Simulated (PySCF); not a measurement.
Choosing a molecule for a target property.

Each SMILES stands for a single optimised conformer of the isolated species, non-relativistic unless stated; the electronic structure was computed with PySCF and density fitting.

The conformers computed, where there is a choice (atom-mapped SMILES and torsion angles):
- `[CH3:1][S:2][C@@H:3]1[CH2:4][C:5]([SiH2:6][CH:7]=[O:8])=[CH:9][O:10]1`: C1–S2–C3–C4 60°, C4–C5–Si6–C7 -56°, C5–Si6–C7–O8 0°
- `[CH3:1][O:2][SiH2:3][Si@@H:4]([CH3:5])[S:6][SiH3:7]`: C1–O2–Si3–Si4 180°, O2–Si3–Si4–C5 62°, Si3–Si4–S6–Si7 179°
- `[O:1]=[C:2]([Cl:3])[c:4]1[cH:5][cH:6][cH:7][o:8]1`: O1–C2–C4–C5 0°
- `[NH2:1][Si:2]1([CH2:3][CH:4]2[CH2:5][CH2:6]2)[CH2:7][CH2:8][CH2:9]1`: N1–Si2–C3–C4 -58°, Si2–C3–C4–C5 156°, H–N1–Si2–C3 40°, H–N1–Si2–C3 -179°

The conformers of `[SiH3]N[C@H]1[C@H]2CC[C@@H]1CC2`, `CO[C@@]12C=C[C@H]3[C@@H]1[C@]32C` and `C=C[C@@H]1C[C@@H]2C[C@]2(CF)C1` aren't listed.

(1) Wanted: dipole moment below 3 D (PBE0/pcSseg-1) and smallest rotational constant above 0.5 GHz (GFN2-xTB), at GFN2-xTB geometries. Which candidate meets both?
A. `CS[C@@H]1CC([SiH2]C=O)=CO1`
B. `CO[SiH2][Si@@H](C)S[SiH3]`
C. `O=C(Cl)c1ccco1`
D. `N[Si]1(CC2CC2)CCC1`

(2) Wanted: HOMO–LUMO gap between 7.5 eV and 7.9 eV (PBE0/pcSseg-1) and HOMO energy below -6.5 eV (PBE0/pcSseg-1), at GFN2-xTB geometries. Which candidate meets both?
A. `C1(C[Si]2(CCC2)N)CC1`
B. `[SiH3]N[C@H]1[C@H]2CC[C@@H]1CC2`
C. `CS[C@@H]1CC([SiH2]C=O)=CO1`
D. `ClC(=O)c1ccco1`
E. `CO[C@@]12C=C[C@H]3[C@@H]1[C@]32C`
F. `[C@]12(C[C@H]2C[C@H](C1)C=C)CF`

Answers

(1) D. Computed values:
```
                   species  dipole moment  smallest rotational constant
        N[Si]1(CC2CC2)CCC1         1.11 D                     0.687 GHz
 CO[SiH2][Si@@H](C)S[SiH3]         2.08 D                     0.446 GHz
CS[C@@H]1CC([SiH2]C=O)=CO1         3.34 D                     0.547 GHz
            O=C(Cl)c1ccco1         4.53 D                     0.971 GHz
```

(2) F. Computed values:
| species | HOMO–LUMO gap | HOMO energy |
| --- | --- | --- |
| CS[C@@H]1CC([SiH2]C=O)=CO1 | 4.86 eV | -6.42 eV |
| ClC(=O)c1ccco1 | 5.50 eV | -7.67 eV |
| CO[C@@]12C=C[C@H]3[C@@H]1[C@]32C | 6.52 eV | -6.24 eV |
| [SiH3]N[C@H]1[C@H]2CC[C@@H]1CC2 | 7.17 eV | -6.53 eV |
| [C@]12(C[C@H]2C[C@H](C1)C=C)CF | 7.86 eV | -7.39 eV |
| C1(C[Si]2(CCC2)N)CC1 | 7.98 eV | -6.75 eV |

Timing: 7 timed runs behind this (PBE0/pcSseg-1 NMR shielding; inputs of 11 to 24 atoms) took 25 s to 3.7 min of wall time each (median 76 s), on one thread of various Arm Neoverse and Intel Xeon processors (where recorded). Some hosts were shared with other jobs.
